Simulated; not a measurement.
Reactions of `[SiH3][CH2][AlH][TeH]`.

Isolated molecules relaxed with PBE0-D4/def2-TZVP; ΔE leaves out vibrations. CCSD(T)/CBS adds triple-zeta CCSD(T) − MP2 to the extrapolated MP2 energy (def2 sets, frozen cores). This one scheme is used for every species. Functionals use def2-TZVPP. def2 core potentials past Kr. For In, Te outer-core shells are correlated without core-valence functions, which leaves a few kJ/mol of doubt a bond. One conformer a species, not always the lowest.

```json
{"reaction": "`[SiH3][CH2][AlH][TeH]` + `FC1C=N1` → `FC1N=C1[TeH]` + `[AlH2][CH2][SiH3]`", "CCSD(T)/CBS(def2) (kJ/mol)": "143"}
{"reaction": "`[SiH3][CH2][AlH][TeH]` + H₂ → `[CH3][AlH][TeH]` + SiH₄", "CCSD(T)/CBS(def2) (kJ/mol)": "?"}
{"reaction": "`[SiH3][CH2][AlH][TeH]` + `BNC` → `BNC[TeH]` + `[AlH2][CH2][SiH3]`", "CCSD(T)/CBS(def2) (kJ/mol)": "165"}
{"reaction": "`[SiH3][CH2][AlH][TeH]` + `OC=S` → `OC(=S)[TeH]` + `[AlH2][CH2][SiH3]`", "CCSD(T)/CBS(def2) (kJ/mol)": "161"}
{"reaction": "`[SiH3][CH2][AlH][TeH]` + CH₄ → `[CH3][AlH][TeH]` + `C[SiH3]`", "CCSD(T)/CBS(def2) (kJ/mol)": "?"}
{"reaction": "`[SiH3][CH2][AlH][TeH]` + CH₄ → `C[CH2][AlH][TeH]` + SiH₄", "CCSD(T)/CBS(def2) (kJ/mol)": "74"}
{"reaction": "`[SiH3][CH2][AlH][TeH]` + `BO[SiH2]S` → `BO[SiH2]S[SiH3]` + `[CH3][AlH][TeH]`", "CCSD(T)/CBS(def2) (kJ/mol)": "-51"}
{"reaction": "`[SiH3][CH2][AlH][TeH]` + `[OH][In]([Cl])[O][SiH3]` → `[SiH3][O][In]([Cl])[O][SiH3]` + `[CH3][AlH][TeH]`", "CCSD(T)/CBS(def2) (kJ/mol)": "-89"}
{"reaction": "`[SiH3][CH2][AlH][TeH]` + `[SiH3]S` → `[SiH3][CH2][AlH][S][SiH3]` + H₂Te", "CCSD(T)/CBS(def2) (kJ/mol)": "0"}
{"reaction": "`[SiH3][CH2][AlH][TeH]` + `CC(O)O` → `CC(O)O[SiH3]` + `[CH3][AlH][TeH]`", "CCSD(T)/CBS(def2) (kJ/mol)": "?"}
```

**Question.** Fill in the missing values. (Estimate.)

**Answer.** The calculation gave: `[SiH3][CH2][AlH][TeH]` + H₂ → `[CH3][AlH][TeH]` + SiH₄: -8.0 kJ/mol; `[SiH3][CH2][AlH][TeH]` + CH₄ → `[CH3][AlH][TeH]` + `C[SiH3]`: +19.6 kJ/mol; `[SiH3][CH2][AlH][TeH]` + `CC(O)O` → `CC(O)O[SiH3]` + `[CH3][AlH][TeH]`: -64.5 kJ/mol.

Largest T1 diagnostic: 0.018, for `OC=S`.

Wall-clock times of runs on species here (2 to 14 atoms): PBE0-D4/def2-TZVPP single point (23 runs), 0.05 to 18 s each on 2 to 4 threads; PBE0-D4/def2-TZVP relaxation (23 runs), 0.15 s to 3.7 min each on 2 to 4 threads, plus one NVIDIA H100 GPU for one of the runs; PBE0-D4/def2-TZVP vibrational analysis (17 runs), 0.15 s to 5.4 min each on 2 to 4 threads; CCSD(T)/def2-TZVPP single point (23 runs), 0.1 s to 20 min each on 2 to 4 threads, plus one NVIDIA H100 GPU for one of the runs. They ran on various Arm Neoverse and Intel Xeon processors (where recorded). Some hosts and some GPUs were shared, so the times are rough. The program was a development build.
